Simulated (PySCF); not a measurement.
What settings do to a single point of ThO(NH)

The sound run of ThO(NH) (singlet) uses PySCF 2.14.0, RKS PBE, Th Stuttgart RSC 1997 with ECP60, O def2-SVP, N def2-SVP, H def2-SVP; non-relativistic Hamiltonian with scalar-relativistic core potentials where named; density fitting; no spin-orbit coupling, grid (50, 194), threshold 1e-8 Eh and 55 cycles, at the relaxed geometry:

```xyz
4

Th    0.7155    0.0401    0.0032
O    -0.5973   -0.0335    1.3786
N    -0.0169   -0.0009   -1.8545
H    -0.6122   -0.0343   -2.6926
```

There Th1 has a Mulliken charge of 0.74 e and the dipole about the centre of mass is 5.59 D. Each run below changes one thing and starts from free metal ions and neutral atoms unless it says otherwise; with 55 cycles, smearing, a level shift and second-order steps follow where DIIS fails, and their cycles count. Energy shifts count from the sound run. On f atoms grids over 110 angular points are at least (60, 302).

| change | outcome | cycles | energy shift (eV) | largest force component (eV/Å) | charge on Th1 (e) | dipole about the centre of mass (D) |
| --- | --- | --- | --- | --- | --- | --- |
| start from a density of up to 30 smeared cycles (not counted) | converged | 10 | 0.0000 | 0.01 | 0.74 | 5.59 |
| cycle limit 8 | not converged | 8 | – | – | – | – |

Question: One further run converged with energy shift (eV) 49.22, largest force component (eV/Å) 183.63, charge on Th1 (e) 1.48, dipole about the centre of mass (D) 6.25. Which change was it?
A. grid (40, 110)
B. threshold 1e-05
C. H4 put 0.8 Å from Th1, limit 90 cycles

Answer: C.

Question: And the other changes listed?

Answer: 
```json
{"change": "grid (40, 110)", "outcome": "converged", "cycles": "14", "energy shift (eV)": "0.0379", "largest force component (eV/Å)": "0.08", "charge on Th1 (e)": "0.74", "dipole about the centre of mass (D)": "5.59"}
{"change": "threshold 1e-05", "outcome": "converged", "cycles": "11", "energy shift (eV)": "0.0005", "largest force component (eV/Å)": "0.04", "charge on Th1 (e)": "0.75", "dipole about the centre of mass (D)": "5.64"}
```

Unsound on purpose, so not properties of the compound: H4 put 0.8 Å from Th1, limit 90 cycles.

Forces carry noise of the integration grid, about 0.01 to 0.03 eV/Å.

No frequency check is given that shows the relaxed geometry to be a minimum, and it was reached by following one of several unstable modes of a saddle point.

Time and hardware: 6 timed runs behind this (inputs of 4 atoms; 1 unconverged or failed) lasted 4.9 s to 2.4 min of wall time each (median 13 s), on 2 threads of Arm Neoverse N1. The hosts were shared with other jobs.
